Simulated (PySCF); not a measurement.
# Where the electron goes

In(THT)H3, C₄H₁₁InS.
Cartesian coordinates in Å at the PBE0-D3(BJ)/def2-SVP level; atoms count from 1:
```xyz
17
C4H11InS angstrom
In     1.1200    1.0415   -2.3568
S      1.0007    0.9163    0.3907
C      1.0122   -0.8999    0.6769
C     -0.3526   -1.2361    1.2666
C     -1.3661   -0.3456    0.5589
C     -0.8152    1.0713    0.6224
H      1.8487   -1.1388    1.3475
H      1.1713   -1.3985   -0.2900
H     -0.5751   -2.3066    1.1390
H     -0.3560   -1.0241    2.3487
H     -1.4657   -0.6552   -0.4935
H     -2.3644   -0.3985    1.0204
H     -1.2096    1.7359   -0.1589
H     -0.9854    1.5381    1.6040
H      2.8443    1.0351   -2.5547
H      0.2145    2.5247   -2.4812
H      0.2498   -0.4603   -2.5797
```

Computed with TDDFT CAM-B3LYP/def2-SVPD, vertical, gas phase, core orbitals frozen in the response, def2 core potentials past Kr in PySCF 2.14.0, density-fitted response routines. Spin–orbit coupling is left out.

Frontier orbitals with the atoms that hold most of them (Löwdin shares over 4%, at most four atoms; ? is withheld):

```
orbital  ε (eV)                             atoms
 LUMO+2    0.93      S2 54%, C6 8%, In1 8%, C3 8%
 LUMO+1    0.80                    In1 54%, S2 9%
   LUMO       ?                                 ?
   HOMO   -8.69  H17 34%, In1 34%, S2 13%, H15 8%
 HOMO-1   -8.78                                 ?
 HOMO-2   -8.85   S2 41%, In1 19%, H15 17%, C6 7%
 HOMO-3  -10.87       S2 50%, C3 8%, C6 8%, C5 7%
```

Question: Give the leading atoms of the LUMO.

Answer: In1 (bonded to S and 3 H) 44%; S2 (bonded to 2 C and In) 18%; H17 (bonded to In) 6%; H16 (bonded to In) 6%. By element: indium 44%, sulfur 18%, hydrogen 12% or more.

Question: Which atoms hold the HOMO-1, and with what shares?

Answer: In1 (bonded to S and 3 H) 37%; H16 (bonded to In) 34%; H15 (bonded to In) 14%; S2 (bonded to 2 C and In) 9%. By element: hydrogen 48% or more, indium 37%, sulfur 9%.

Question: What is the LUMO energy, and the HOMO–LUMO gap?

Answer: ε(LUMO) = 0.53 eV; the gap is 9.22 eV (0.3389 hartree).

Question: The HOMO–LUMO gap is 9.22 eV. Where does the response calculation put the lowest singlet, and from which orbitals?

Answer: S1 is at 5.86 eV (f = 0.0008), 3.36 eV below the gap, made of HOMO-2→LUMO+2 (56%), HOMO→LUMO+2 (16%), HOMO-1→LUMO+2 (10%). Its leading pair isn't HOMO and LUMO; the energies of that pair differ by 9.78 eV. 

Question: Give energy, strength and leading configuration of S2 and S3, and follow the Löwdin shares of the leading atoms from the occupied to the empty orbital.

Answer: 
- S2 (6.05 eV, f 0.0021), HOMO→LUMO (76%): H17 34% → 6%, In1 34% → 44%, S2 13% → 18%
- S3 (6.15 eV, f 0.0006), HOMO-1→LUMO (72%): In1 37% → 44%, H16 34% → 6%, S2 9% → 18%

Löwdin shares depend on the basis, the more so with diffuse functions.

One conformer stands for the species.

The TDDFT CAM-B3LYP/def2-SVPD run behind this (17 atoms in its input) took 1.9 min of wall time on one thread of Arm Neoverse V1, with a peak memory of 1.2 GiB. The host was shared, so the time is rough.
